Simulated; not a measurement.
## Nudged elastic band run: BrFGeH$_{4}$

Input:

```yaml
crystal:
  periodic: [false, false, false]
  atoms:
    - { symbol: Ge, position_ang: [-0.891699, 0.209848, -0.245591] }
    - { symbol: Br, position_ang: [0.108753, 0.405872, 1.887012] }
    - { symbol: H, position_ang: [-0.803456, -1.267279, -0.64088] }
    - { symbol: H, position_ang: [-2.346224, 0.668042, -0.048076] }
    - { symbol: H, position_ang: [-0.118391, 1.143522, -1.182165] }
    - { symbol: H, position_ang: [1.902586, -0.444118, 0.544868] }
    - { symbol: F, position_ang: [2.148431, -0.715887, -0.315167] }
basis:
  gaussian: { orbitals: def2-SVP }
hamiltonian:
  xc: b3lyp
neb:
  order_check: false
  images: 5
  f_tol: 0.05
  max_iterations: 60
  spring: 0.1
  final_atoms:
    - { symbol: Ge, position_ang: [-0.73704554, -0.13011607, -0.87170253] }
    - { symbol: Br, position_ang: [1.81468665, 0.86591942, 2.60333734] }
    - { symbol: H, position_ang: [-1.05637421, -1.14412022, -1.98052943] }
    - { symbol: H, position_ang: [-1.8599373, -0.00793945, 0.16889808] }
    - { symbol: H, position_ang: [-0.26554309, 1.22548077, -1.41835617] }
    - { symbol: H, position_ang: [1.45270633, 0.00646839, 1.50726133] }
    - { symbol: F, position_ang: [0.65150716, -0.81569283, -0.00890762] }
  initial_path:
    images:
      - { positions_ang: [[-0.891699, 0.209848, -0.245591], [0.108753, 0.405872, 1.887012], [-0.803456, -1.267279, -0.64088], [-2.346224, 0.668042, -0.048076], [-0.118391, 1.143522, -1.182165], [1.902586, -0.444118, 0.544868], [2.148431, -0.715887, -0.315167]] }
      - { positions_ang: [[-0.79872141, 0.15832626, -0.30722645], [0.20454964, 0.44037485, 1.97314562], [-0.79436766, -1.29365734, -0.74251477], [-2.22249369, 0.61784021, 0.00645583], [-0.09020981, 1.13960437, -1.22178542], [1.8030239, -0.38901951, 0.62199966], [1.89821903, -0.67346884, -0.33007348]] }
      - { positions_ang: [[-0.70574382, 0.10680453, -0.36886189], [0.30034628, 0.47487769, 2.05927925], [-0.78527933, -1.32003569, -0.84414954], [-2.09876338, 0.56763843, 0.06098767], [-0.06202861, 1.13568675, -1.26140584], [1.7034618, -0.33392103, 0.69913132], [1.64800706, -0.63105068, -0.34497996]] }
      - { positions_ang: [[-0.61276624, 0.05528279, -0.43049734], [0.39614292, 0.50938054, 2.14541287], [-0.77619099, -1.34641403, -0.94578431], [-1.97503307, 0.51743664, 0.1155195], [-0.03384742, 1.13176912, -1.30102626], [1.6038997, -0.27882254, 0.77626298], [1.39779508, -0.58863252, -0.35988645]] }
      - { positions_ang: [[-0.65419267, -0.00651683, -0.57756574], [0.86899083, 0.62822683, 2.29805436], [-0.8695854, -1.27898276, -1.29069935], [-1.93666781, 0.34231128, 0.13331236], [-0.11107931, 1.16300634, -1.34013623], [1.55350191, -0.18372557, 1.0199291], [1.14903244, -0.66431929, -0.2428935]] }
      - { positions_ang: [[-0.69561911, -0.06831645, -0.72463414], [1.34183874, 0.74707312, 2.45069585], [-0.9629798, -1.21155149, -1.63561439], [-1.89830256, 0.16718591, 0.15110522], [-0.1883112, 1.19424355, -1.3792462], [1.50310412, -0.08862859, 1.26359522], [0.9002698, -0.74000606, -0.12590056]] }
      - { positions_ang: [[-0.73704554, -0.13011607, -0.87170253], [1.81468665, 0.86591942, 2.60333734], [-1.05637421, -1.14412022, -1.98052943], [-1.8599373, -0.00793945, 0.16889808], [-0.26554309, 1.22548077, -1.41835617], [1.45270633, 0.00646839, 1.50726133], [0.65150716, -0.81569283, -0.00890762]] }
```

Launched with:

```bash
$ dft run input.yaml --threads 2 --pin off --max-ram 3072MiB --backend cpu --events-out ev --progress --plain --runs-dir out
```

Output, in part (warnings, iteration lines, the closing report on the highest movable image, with atoms numbered from 0):

```
NEB end point (image 0): max|allowed force component| = 2.175e-2 eV/Å (the criterion of neb.relax_end_points is 1.000e-2)
NEB end point (image 6): max|allowed force component| = 2.114e-2 eV/Å (the criterion of neb.relax_end_points is 1.000e-2)
NEB iter   1: max|band force component| = 3.443e0 eV/Å  barrier→ = 1.4921 eV  barrier← = 1.4149 eV  Δτ_max = 0.2000 Å  (169 SCF iters)
NEB iter   2: max|band force component| = 1.492e0 eV/Å  barrier→ = 1.2312 eV  barrier← = 1.1540 eV  Δτ_max = 0.2000 Å  (139 SCF iters)
NEB iter   3: max|band force component| = 1.187e0 eV/Å  barrier→ = 1.1847 eV  barrier← = 1.1075 eV  Δτ_max = 0.1966 Å  (137 SCF iters)
NEB iter   4: max|band force component| = 3.851e-1 eV/Å  barrier→ = 1.1541 eV  barrier← = 1.0769 eV  CI = image 3  Δτ_max = 0.1924 Å  (134 SCF iters)
NEB iter   5: max|band force component| = 3.270e-1 eV/Å  barrier→ = 1.1448 eV  barrier← = 1.0675 eV  CI = image 3  Δτ_max = 0.1001 Å  (133 SCF iters)
NEB iter   6: max|band force component| = 4.045e-1 eV/Å  barrier→ = 1.1051 eV  barrier← = 1.0278 eV  CI = image 3  Δτ_max = 0.0501 Å  (122 SCF iters)
NEB iter   7: max|band force component| = 2.350e-1 eV/Å  barrier→ = 1.0963 eV  barrier← = 1.0191 eV  CI = image 3  Δτ_max = 0.0996 Å  (119 SCF iters)
NEB iter   8: max|band force component| = 2.392e-1 eV/Å  barrier→ = 1.0858 eV  barrier← = 1.0086 eV  CI = image 3  Δτ_max = 0.0502 Å  (118 SCF iters)
NEB iter   9: max|band force component| = 1.057e-1 eV/Å  barrier→ = 1.0827 eV  barrier← = 1.0055 eV  CI = image 3  Δτ_max = 0.0815 Å  (119 SCF iters)
NEB iter  10: max|band force component| = 8.815e-2 eV/Å  barrier→ = 1.0807 eV  barrier← = 1.0035 eV  CI = image 3  Δτ_max = 0.0463 Å  (119 SCF iters)
NEB iter  11: max|band force component| = 8.468e-2 eV/Å  barrier→ = 1.0790 eV  barrier← = 1.0018 eV  CI = image 3  Δτ_max = 0.0890 Å  (121 SCF iters)
NEB iter  12: max|band force component| = 1.628e-1 eV/Å  barrier→ = 1.0823 eV  barrier← = 1.0051 eV  CI = image 3  Δτ_max = 0.0450 Å  (118 SCF iters)
NEB iter  13: max|band force component| = 1.039e-1 eV/Å  barrier→ = 1.0776 eV  barrier← = 1.0003 eV  CI = image 3  Δτ_max = 0.0414 Å  (119 SCF iters)
NEB iter  14: max|band force component| = 5.018e-2 eV/Å  barrier→ = 1.0776 eV  barrier← = 1.0003 eV  CI = image 3  Δτ_max = 0.0127 Å  (113 SCF iters)
NEB iter  15: max|band force component| = 3.346e-2 eV/Å  barrier→ = 1.0774 eV  barrier← = 1.0002 eV  CI = image 3  Δτ_max = 0.0087 Å  (110 SCF iters)
NEB iter  16: max|band force component| = 1.594e-2 eV/Å  barrier→ = 1.0772 eV  barrier← = 1.0000 eV  CI = image 3  Δτ_max = 0.0000 Å  (148 SCF iters)
Total energy: -129330.73719949 eV, -4752.8169285589 hartree
Atom 0 at    -0.555058     0.063793    -0.480948 Å, force     0.002812    -0.003440    -0.007067 eV/Å
Atom 1 at     0.742435     1.115154     1.767926 Å, force    -0.003841    -0.004603    -0.009616 eV/Å
Atom 2 at    -0.641011    -1.076928    -1.520357 Å, force     0.001656     0.002078     0.001146 eV/Å
Atom 3 at    -1.795602     0.008015     0.414173 Å, force    -0.002803     0.002176     0.007061 eV/Å
Atom 4 at    -0.188084     1.369757    -1.188285 Å, force    -0.000720     0.006284     0.002844 eV/Å
Atom 5 at     1.324241    -0.423312     0.899015 Å, force     0.000057     0.003730     0.001379 eV/Å
Atom 6 at     1.113080    -1.056479     0.108478 Å, force     0.002839    -0.006225     0.004253 eV/Å
Dipole moment:    -0.308127    -0.187109    -0.479964 e Å
```

The run converged. The band force fell under the threshold earlier too, but the program's further tests of the path sent the band on. Another band between the same ends (5 images) ends at a top of the same energy, where a vibrational analysis finds 1 clearly imaginary mode. The orbitals stay closed-shell, which can raise the energy where a bond breaks towards radicals; this wasn't checked here.

Final band (atoms are numbered from 1 in the order of the input):

```
image  path coordinate (Å)  energy (eV)  Ge1–Br2 (Å)  H6–F7 (Å)  Ge1–F7 (Å)
    0                 0.00         0.00         2.36       0.93        3.18
    1                 0.97         0.04         2.36       0.93        3.28
    2                 1.94         0.42         2.43       0.94        2.82
    3                 2.89         1.08         2.80       1.03        2.09
    4                 3.60         0.39         3.25       1.54        1.82
    5                 4.31         0.09         3.91       1.87        1.78
    6                 5.01         0.08         4.42       1.90        1.77
```

Time of the run: 2.9 min on 2 threads of Arm Neoverse V1, with other jobs on the host, peak memory 0.23 GiB.
